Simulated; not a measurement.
A set of 12 reactions (redistribution), with CCSD(T)/CBS values in kJ/mol:

```json
{"reaction": "`[OH][Ti]([OH])([OH])[SH]` + `CC1=CC(C(F)(F)F)=[O+][Ti-]([F])([F])([F])[O]1` → `CC1=CC(C(F)(F)F)=[O+][Ti-]([OH])([OH])([OH])[O]1` + `[F][Ti]([F])([F])[SH]`", "ΔE": "11.3"}
{"reaction": "`C=NBCCl` + `[SiH3]BCl` → `C=NB[SiH3]` + `ClBCCl`", "ΔE": "-13.2"}
{"reaction": "`[NH2][GeH2][SiH2]F` + `N[SiH2]CCl` → `N[SiH2][CH2][GeH2][NH2]` + `F[SiH2]Cl`", "ΔE": "-181.3"}
{"reaction": "`[SiH3]S[SiH2]Cl` + `BN=CC` → `C/C=N\\[SiH2]Cl` + `BS[SiH3]`", "ΔE": "47.8"}
{"reaction": "`[CH3][GeH2][Cl]` + `CN([SiH3])[SiH2]Cl` → `C[N]([SiH2]Cl)[GeH2][Cl]` + `C[SiH3]`", "ΔE": "26.1"}
{"reaction": "`F[SiH](Cl)[O][GeH3]` + `FB[SiH2][SiH3]` → `F[SiH](Cl)[SiH2][SiH3]` + `FB[O][GeH3]`", "ΔE": "-37.7"}
{"reaction": "`[SiH3]S[SiH2]Cl` + `BNCOC` → `BN[SiH2]Cl` + `COCS[SiH3]`", "ΔE": "7.7"}
{"reaction": "`[CH3][Mg][Cl]` + `C#[C][SnH]([CH3])[F]` → `[F][Mg][Cl]` + `C#[C][SnH]([CH3])[CH3]`", "ΔE": "-108.6"}
{"reaction": "`O[SiH2][SiH](F)S` + `[OH][AlH][SiH3]` → `O[SiH2][AlH][SiH3]` + `O[SiH](F)S`", "ΔE": "24.2"}
{"reaction": "`C[NH][GeH]([OH])[Cl]` + `BBCC` → `C[NH][GeH2][Cl]` + `CCBBO`", "ΔE": "-83.7"}
{"reaction": "`CCB(S)S` + `C[O][Ge][F]` → `COB(S)S` + `C[CH2][Ge][F]`", "ΔE": "15.0"}
{"reaction": "`B[SiH2]C(O)F` + `N/C(F)=C/[SiH3]` → `B/C=C(/N)F` + `OC(F)[SiH2][SiH3]`", "ΔE": "-69.2"}
```

Computed with an electronic-structure code on PBE0-D4/def2-TZVP structures; ΔE is electronic, products minus reactants. CBS: MP2 limit from def2 TZ/QZ plus the TZ coupled-cluster correction, frozen cores. This one scheme is used for every species. Double bonds are as drawn, so ΔE can hold a change between cis and trans. DFT in def2-TZVPP. B3LYP here is the variant with VWN-RPA as its local correlation; programs differ in this. Elements past krypton have def2 core potentials. For Ge, Mg, Sn, Ti outer-core shells are correlated without core-valence functions, which leaves a few kJ/mol of doubt a bond. Scalar relativity is left out up to krypton. One conformer a species, not always the lowest.

**Question.** Give the mean, mean absolute and largest difference (level minus CCSD(T)/CBS, kJ/mol) for: PBE-D4, r2SCAN-D4, PBE0-D4, B3LYP-D4, ωB97M-V, B2PLYP, B3LYP, HF/def2-TZVPP, MP2/def2-TZVPP, CCSD(T)/def2-TZVPP, HF/def2-QZVPP, MP2/def2-QZVPP, SCS-MP2/def2-QZVPP, CCSD/CBS(def2). (An estimate is asked.)

**Answer.** The program gave:
```json
{"level": "PBE-D4", "mean": "0.2", "mean absolute": "9.7", "largest": "19.5"}
{"level": "r2SCAN-D4", "mean": "-0.5", "mean absolute": "5.0", "largest": "-14.4"}
{"level": "PBE0-D4", "mean": "-0.4", "mean absolute": "6.1", "largest": "-14.4"}
{"level": "B3LYP-D4", "mean": "0.6", "mean absolute": "4.6", "largest": "11.2"}
{"level": "ωB97M-V", "mean": "0.3", "mean absolute": "2.1", "largest": "6.2"}
{"level": "B2PLYP", "mean": "0.0", "mean absolute": "3.0", "largest": "-6.4"}
{"level": "B3LYP", "mean": "1.3", "mean absolute": "5.6", "largest": "18.0"}
{"level": "HF/def2-TZVPP", "mean": "1.7", "mean absolute": "7.0", "largest": "-14.5"}
{"level": "MP2/def2-TZVPP", "mean": "-2.3", "mean absolute": "3.7", "largest": "-14.4"}
{"level": "CCSD(T)/def2-TZVPP", "mean": "-1.3", "mean absolute": "1.4", "largest": "-2.5"}
{"level": "HF/def2-QZVPP", "mean": "1.7", "mean absolute": "7.0", "largest": "-14.6"}
{"level": "MP2/def2-QZVPP", "mean": "-1.6", "mean absolute": "3.3", "largest": "-12.8"}
{"level": "SCS-MP2/def2-QZVPP", "mean": "-0.2", "mean absolute": "2.7", "largest": "-5.4"}
{"level": "CCSD/CBS(def2)", "mean": "0.6", "mean absolute": "1.6", "largest": "2.9"}
```

The largest T1 diagnostic in the set is 0.025, for `[OH][Ti]([OH])([OH])[SH]` (customary mark 0.02).

CCSD(T)/CBS is a level of theory with its own doubt, and the functionals carry their triple-zeta basis error, so these figures describe this set and don't rank the functionals.

Wall times of runs on species here (3 to 21 atoms): PBE-D4/def2-TZVPP single point (47 runs), 0.5 to 8 s each on 2 to 11 threads, plus one NVIDIA H100 GPU for 5 of the runs; B3LYP-D4/def2-TZVPP single point (47 runs), 0.65 to 17 s each on 2 to 11 threads, plus one NVIDIA H100 GPU for 5 of the runs; B97M-V/def2-TZVPP single point (30 runs), 2.1 to 22 s each on 2 to 11 threads, plus one NVIDIA H100 GPU for 2 of the runs; CCSD(T)/def2-QZVPP single point (5 runs), 5.5 s to 1.7 min each on 2 to 4 threads, plus one NVIDIA H100 GPU for 3 of the runs; PBE0-D4/def2-TZVP relaxation (47 runs), 2.8 s to 1.8 min each on 2 to 11 threads, plus one NVIDIA H100 GPU for 7 of the runs; PBE0-D4/def2-TZVP vibrational analysis (28 runs), 5.5 s to 5.1 min each on 2 to 4 threads. They ran on various AMD EPYC, Arm Neoverse and Intel Xeon processors (where recorded). Some hosts and some GPUs were shared, so the times are rough. The program was a development build.
